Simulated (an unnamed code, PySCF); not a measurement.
CH5Ge2N, SMILES [GeH2]1[GeH2][CH]=[N]1. Atoms are numbered in the order given.

```xyz
9

C      0.6316     1.4840    -0.3397
N     -0.5775     1.4838    -0.7526
Ge    -1.2274    -0.2769    -0.3168
Ge     1.1053    -0.2986     0.4877
H      1.2698     2.3819    -0.4571
H     -2.4215    -0.2057     0.6613
H     -1.6538    -1.0457    -1.5875
H      1.4296    -0.3011     2.0030
H      2.1924    -1.1356    -0.2324
```
Charge 0, spin multiplicity 1.

The structure is a stationary point at B3LYP-D3(BJ)/def2-SVP. The structure was generated by enumeration, and PubChem lists no compound with its InChIKey, so it may never have been made.

Two levels are set side by side: PBE-D3(BJ)/def2-SVP (unnamed code) and B3LYP-D3(BJ)/def2-SVP (unnamed code). Each level has its own optimised geometry; the coordinates shown are those of the second. Frequencies come from the Hessian of PySCF at each geometry. Differences are taken from unrounded values.

| quantity | B3LYP-D3(BJ) |
|---|---|
| mean bond length (Å) | 1.666 |
| bond C1–N2 (Å) | 1.278 |
| bond C1–Ge4 (Å) | 2.022 |
| bond N2–Ge3 (Å) | 1.927 |
| bond Ge3–Ge4 (Å) | 2.468 |
| bond C1–H5 (Å) | 1.108 |
| bond Ge3–H6 (Å) | 1.545 |
| bond Ge3–H7 (Å) | 1.545 |
| bond Ge4–H8 (Å) | 1.550 |
| bond Ge4–H9 (Å) | 1.550 |
| highest harmonic wavenumber (cm⁻¹) | 3015 |
| mean harmonic wavenumber (cm⁻¹) | 1054 |
| zero-point energy (kcal/mol) | 31.63 |

Problem. What does PBE-D3(BJ) give, and how far is it from B3LYP-D3(BJ)? (The exact figures need the calculation; the answer reports its results.)

Solution. 
| quantity | PBE-D3(BJ) | PBE-D3(BJ) minus B3LYP-D3(BJ) |
|---|---|---|
| mean bond length (Å) | 1.674 | 0.008 |
| bond C1–N2 (Å) | 1.287 | 0.009 |
| bond C1–Ge4 (Å) | 2.025 | 0.004 |
| bond N2–Ge3 (Å) | 1.938 | 0.011 |
| bond Ge3–Ge4 (Å) | 2.467 | 0.000 |
| bond C1–H5 (Å) | 1.117 | 0.009 |
| bond Ge3–H6 (Å) | 1.555 | 0.010 |
| bond Ge3–H7 (Å) | 1.555 | 0.010 |
| bond Ge4–H8 (Å) | 1.560 | 0.011 |
| bond Ge4–H9 (Å) | 1.560 | 0.011 |
| highest harmonic wavenumber (cm⁻¹) | 2947 | -67 |
| mean harmonic wavenumber (cm⁻¹) | 1020 | -34 |
| zero-point energy (kcal/mol) | 30.61 | -1.02 |

Exact exchange shortens and stiffens bonds; PBE has none. Differences between two approximate levels are no errors against the true value.
